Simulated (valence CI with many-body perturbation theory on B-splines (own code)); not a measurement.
Sg⁹³⁺: electric-dipole lines

Method: valence CI with perturbative core correlation (CI+MBPT): three valence electrons over a frozen Dirac-Fock core [Ne], radial functions for each j: 11 s, 11 p, 10 d, 8 f, 5 g, 2 h, with the one-electron correlation potential Σ1, the two-electron term Σ2, the three-electron term Σ3, Breit, model QED; selected CI, second order for the rest, scaled by the run's own slope (own B-spline code, finite nucleus).

The last digits are not significant, and no measured levels were compared; by estimate large intervals hold to a few tenths of a per cent, small ones and those within an open d or f shell to about a per cent.

Lines 51 to 100 of 571 in falling wavelength, among levels below 691.41 Ry, chosen from the strongest by gf and those to the six lowest levels. Wavelengths and rates use the calculated energies. Electric multipoles are in the length gauge with retardation, E1 and E2 with the static RPA response of the core. Weak lines are less certain than strong ones. Lines between different terms over intervals too small for the method are left out, as are lines whose strength nearly cancels. The highest levels of a list are the least certain.

Levels are named by their leading jj configuration (3d3/2^4 stands for four electrons in 3d with j = 3/2), which in mixed levels can hold well under half, so a name can repeat and another be missing. Letters in brackets count levels of one name in rising energy.

```
λ vac (nm)                          Upper                          Lower   A (s⁻¹)  S (a.u.) with core polarisation  S without
     1.662         (3p3/2 3d5/2^2) J=11/2          (3p3/2^2 3d5/2) J=9/2  1.13e+12                         3.06e-02   3.09e-02
     1.659         (3d3/2 3d5/2^2) J=11/2  (3p3/2 3d3/2 3d5/2) J=9/2 [b]  2.78e+12                         7.52e-02   7.58e-02
     1.657     (3s 3d3/2 3d5/2) J=3/2 [b]     (3s 3p3/2 3d3/2) J=1/2 [b]  7.78e+11                         6.98e-03   7.04e-03
     1.654     (3s 3d3/2 3d5/2) J=7/2 [c]     (3s 3p3/2 3d3/2) J=5/2 [c]  1.78e+12                         3.17e-02   3.20e-02
     1.653     (3s 3d3/2 3d5/2) J=5/2 [b]     (3s 3p3/2 3d3/2) J=5/2 [c]  6.81e+11                         9.10e-03   9.18e-03
     1.652  (3p1/2 3d3/2 3d5/2) J=5/2 [b]  (3p1/2 3p3/2 3d3/2) J=3/2 [b]  7.91e+11                         1.06e-02   1.06e-02
     1.651  (3p1/2 3d3/2 3d5/2) J=7/2 [a]      (3p1/2 3p3/2 3d3/2) J=7/2  3.87e+11                         6.89e-03   6.94e-03
     1.651             (3s 3d5/2^2) J=3/2     (3s 3p3/2 3d5/2) J=3/2 [b]  1.04e+12                         9.26e-03   9.34e-03
     1.650      (3d3/2 3d5/2^2) J=5/2 [a]  (3p3/2 3d3/2 3d5/2) J=3/2 [b]  2.06e+12                         2.74e-02   2.76e-02
     1.647      (3p3/2 3d5/2^2) J=7/2 [b]      (3p3/2^2 3d5/2) J=5/2 [b]  4.10e+12                         7.23e-02   7.29e-02
     1.647          (3p1/2 3d5/2^2) J=7/2  (3p1/2 3p3/2 3d5/2) J=5/2 [b]  2.10e+12                         3.71e-02   3.74e-02
     1.643      (3d3/2 3d5/2^2) J=5/2 [b]  (3p3/2 3d3/2 3d5/2) J=3/2 [c]  1.18e+12                         1.55e-02   1.56e-02
     1.640  (3p3/2 3d3/2 3d5/2) J=7/2 [b]          (3p3/2^2 3d3/2) J=7/2  1.09e+12                         1.89e-02   1.91e-02
     1.636         (3s 3p1/2 3d5/2) J=3/2         (3s 3p1/2 3p3/2) J=1/2  1.55e+12                         1.34e-02   1.35e-02
     1.636      (3d3/2^2 3d5/2) J=5/2 [a]          (3p3/2 3d3/2^2) J=5/2  6.79e+11                         8.80e-03   8.87e-03
     1.634      (3d3/2 3d5/2^2) J=5/2 [a]  (3p3/2 3d3/2 3d5/2) J=5/2 [c]  5.38e+11                         6.96e-03   7.02e-03
     1.632     (3s 3p1/2 3d5/2) J=5/2 [a]         (3s 3p1/2 3p3/2) J=5/2  5.99e+10                         7.71e-04   7.78e-04
     1.632  (3p3/2 3d3/2 3d5/2) J=5/2 [a]      (3p3/2^2 3d3/2) J=3/2 [a]  5.94e+11                         7.65e-03   7.72e-03
     1.629  (3p3/2 3d3/2 3d5/2) J=5/2 [b]      (3p3/2^2 3d3/2) J=3/2 [a]  6.43e+11                         8.23e-03   8.30e-03
     1.628         (3s 3d3/2 3d5/2) J=1/2     (3s 3p3/2 3d3/2) J=1/2 [b]  1.77e+12                         7.52e-03   7.59e-03
     1.625  (3p1/2 3p3/2 3d5/2) J=3/2 [a]          (3p1/2 3p3/2^2) J=3/2  8.43e+11                         7.15e-03   7.20e-03
     1.625      (3d3/2 3d5/2^2) J=7/2 [a]  (3p3/2 3d3/2 3d5/2) J=5/2 [a]  6.51e+11                         1.10e-02   1.11e-02
     1.623  (3p3/2 3d3/2 3d5/2) J=3/2 [c]      (3p3/2^2 3d3/2) J=3/2 [b]  1.48e+12                         1.25e-02   1.26e-02
     1.622      (3p3/2 3d5/2^2) J=5/2 [b]          (3p3/2^2 3d5/2) J=3/2  1.29e+12                         1.62e-02   1.64e-02
     1.618             (3s 3d5/2^2) J=9/2     (3s 3p3/2 3d5/2) J=7/2 [a]  2.32e+12                         4.86e-02   4.90e-02
     1.617      (3p3/2 3d5/2^2) J=5/2 [a]          (3p3/2^2 3d5/2) J=7/2  8.51e+11                         1.06e-02   1.07e-02
     1.617      (3d3/2 3d5/2^2) J=7/2 [b]  (3p3/2 3d3/2 3d5/2) J=9/2 [b]  4.63e+11                         7.72e-03   7.79e-03
     1.616     (3s 3d3/2 3d5/2) J=5/2 [b]     (3s 3p3/2 3d3/2) J=3/2 [b]  1.08e+12                         1.35e-02   1.36e-02
     1.613      (3d3/2^2 3d5/2) J=5/2 [a]      (3p3/2 3d3/2^2) J=3/2 [a]  1.16e+12                         1.44e-02   1.45e-02
     1.612          (3d3/2^2 3d5/2) J=9/2          (3p3/2 3d3/2^2) J=7/2  1.99e+12                         4.13e-02   4.16e-02
     1.612      (3p3/2 3d5/2^2) J=7/2 [a]          (3p3/2^2 3d5/2) J=9/2  4.89e+11                         8.09e-03   8.15e-03
     1.612  (3p1/2 3d3/2 3d5/2) J=5/2 [a]  (3p1/2 3p3/2 3d3/2) J=3/2 [a]  1.03e+12                         1.28e-02   1.29e-02
     1.612             (3s 3d5/2^2) J=3/2         (3s 3p3/2 3d5/2) J=1/2  1.04e+12                         8.60e-03   8.67e-03
     1.611      (3p3/2 3d5/2^2) J=7/2 [a]          (3p3/2^2 3d5/2) J=7/2  6.10e+11                         1.01e-02   1.02e-02
     1.610      (3p1/2 3p3/2 3d5/2) J=1/2          (3p1/2 3p3/2^2) J=1/2  1.68e+12                         6.92e-03   6.98e-03
     1.610         (3s 3p3/2 3d5/2) J=1/2             (3s 3p3/2^2) J=1/2  2.22e+12                         9.15e-03   9.23e-03
     1.608             (3s 3d5/2^2) J=7/2     (3s 3p3/2 3d5/2) J=7/2 [b]  1.10e+12                         1.81e-02   1.82e-02
     1.608  (3p3/2 3d3/2 3d5/2) J=5/2 [d]      (3p3/2^2 3d3/2) J=3/2 [b]  2.10e+12                         2.58e-02   2.61e-02
     1.605      (3d3/2 3d5/2^2) J=7/2 [b]  (3p3/2 3d3/2 3d5/2) J=5/2 [c]  5.45e+11                         8.90e-03   8.98e-03
     1.605      (3p1/2 3d3/2 3d5/2) J=9/2      (3p1/2 3p3/2 3d3/2) J=7/2  1.77e+12                         3.62e-02   3.65e-02
     1.605          (3d3/2^2 3d5/2) J=7/2          (3p3/2 3d3/2^2) J=5/2  1.57e+12                         2.55e-02   2.58e-02
     1.604          (3d3/2^2 3d5/2) J=7/2          (3p3/2 3d3/2^2) J=7/2  4.84e+11                         7.88e-03   7.94e-03
     1.602          (3p3/2 3d5/2^2) J=9/2          (3p3/2^2 3d5/2) J=9/2  2.15e+12                         4.36e-02   4.40e-02
     1.601          (3p3/2 3d5/2^2) J=9/2          (3p3/2^2 3d5/2) J=7/2  1.29e+12                         2.62e-02   2.64e-02
     1.600     (3s 3p3/2 3d5/2) J=5/2 [a]             (3s 3p3/2^2) J=5/2  1.56e+12                         1.89e-02   1.91e-02
     1.600          (3p1/2 3d5/2^2) J=9/2     (3s 3d3/2 3d5/2) J=7/2 [a]  1.17e+12                         2.37e-02   2.39e-02
     1.599  (3p3/2 3d3/2 3d5/2) J=7/2 [c]          (3p3/2^2 3d3/2) J=5/2  3.02e+12                         4.87e-02   4.91e-02
     1.599          (3p3/2^2 3d5/2) J=3/2                (3p3/2^3) J=3/2  2.83e+12                         2.28e-02   2.30e-02
     1.599      (3d3/2^2 3d5/2) J=5/2 [b]      (3p3/2 3d3/2^2) J=3/2 [b]  1.97e+12                         2.38e-02   2.40e-02
     1.596      (3d3/2 3d5/2^2) J=5/2 [b]  (3p3/2 3d3/2 3d5/2) J=5/2 [c]  7.10e+11                         8.55e-03   8.62e-03
```

Time and hardware: the run behind this needed 55 s of wall time on one thread of Intel Xeon 6975P-C (Granite Rapids). The host was shared, so the time is rough.
